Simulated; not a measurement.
All-electron atom: Rg0.25- in [Rn] 5f14 6d10 7s(up 0.75, down 0.5) (fractional occupations, a model configuration). Calculated with a radial shooting solver on a logarithmic mesh with Libxc functionals: scalar-relativistic Kohn-Sham, PBEsol, spin-polarised, spherical densities, finite nucleus; Fermi nuclear charge, rms radius 6.05 fm (estimated from 0.836 A^(1/3) + 0.57 fm).

Unscreened Slater integrals over Kohn-Sham orbitals (hartree). They are taken over the spin-up orbitals.

integral,value
"F0(6d,6d)",0.48514
"F2(6d,6d)",0.25023
"F4(6d,6d)",0.16499
"F0(6d,7s)",0.39311
"G2(6d,7s)",0.14165
"F0(6d,6p)",0.57493
"F2(6d,6p)",0.27050
"G1(6d,6p)",0.29688
"G3(6d,6p)",0.18604
"F0(7s,7s)",0.34741
"F0(7s,6p)",0.42969
"G1(7s,6p)",0.044988
"F0(6p,6p)",0.75061
"F2(6p,6p)",0.41075

Timing: the run behind this took 0.5 s of wall time on one thread (processor not recorded).
